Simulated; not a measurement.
Cartesian coordinates (Å):
SMILES: Nc1ccc[nH]1
```xyz
12

N     -2.0113    -0.3653    -0.1137
C     -0.6397    -0.0629    -0.0553
C      0.0971     1.0646    -0.3296
C      1.4607     0.7406    -0.1156
C      1.5138    -0.5681     0.2880
N      0.2349    -1.0422     0.3153
H     -2.5065    -0.0799     0.7220
H     -2.4529     0.0751    -0.9081
H     -0.3055     2.0172    -0.6381
H      2.3085     1.3964    -0.2370
H      2.3511    -1.1914     0.5561
H     -0.0502    -1.9839     0.5160
```
Charge 0, spin multiplicity 1.

All values below come from frozen-core CCSD(T)/cc-pVTZ // PBE0-D4/def2-TZVP.

The HF energy is -263.93593 Ha and the MP2 correlation energy is -1.05671 Ha.

Question: Estimate the CCSD correlation energy, the (T) correction, the total energy and the T1 diagnostic.

Answer: 
| Item | Value |
|---|---|
| CCSD correlation energy | -1.07578 Ha |
| (T) correction | -0.05273 Ha |
| CCSD(T) total energy | -265.06444 Ha |
| T1 diagnostic | 0.011 |
